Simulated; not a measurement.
CH$_{5}$ISi$_{2}$ (`I[SiH]1C[SiH2]1`), relaxed with RKS PBE0-D4/def2-TZVP in the Gaussian-basis code of the program from a PBE-D4/def2-SVP geometry. The force threshold is 0.005 eV/Å; the program also tests the step.

Charge 0, multiplicity 1. I: def2 effective core potential.

Start:

```xyz
9

I     0.534    0.851    3.035
Si   -0.463   -0.252    1.073
C     0.726   -0.616   -0.375
Si   -0.485    0.771   -0.957
H    -1.387   -1.357    1.489
H     0.629   -1.612   -0.849
H     1.789   -0.331   -0.262
H     0.118    2.134   -1.115
H    -1.461    0.413   -2.039
```

```
step  energy (eV)  largest force (eV/Å)  largest move (Å)
   1  -24968.3681                 0.418             0.000
   2  -24968.4014                 0.275             0.050
   3  -24968.4073                 0.063             0.023
   4  -24968.4076                 0.010             0.007
   5  -24968.4076                 0.009             0.002
   6  -24968.4077                 0.009             0.008
   7  -24968.4077                 0.013             0.008
   8  -24968.4077                 0.004             0.001
```

End:

```xyz
9

I     0.532    0.812    3.020
Si   -0.455   -0.240    1.061
C     0.717   -0.606   -0.370
Si   -0.479    0.762   -0.947
H    -1.375   -1.329    1.462
H     0.632   -1.588   -0.834
H     1.759   -0.313   -0.255
H     0.122    2.102   -1.135
H    -1.453    0.400   -2.003
```

Run time 31 s (4 threads of an Arm Neoverse V2 on a shared host); peak host memory 0.51 GiB.
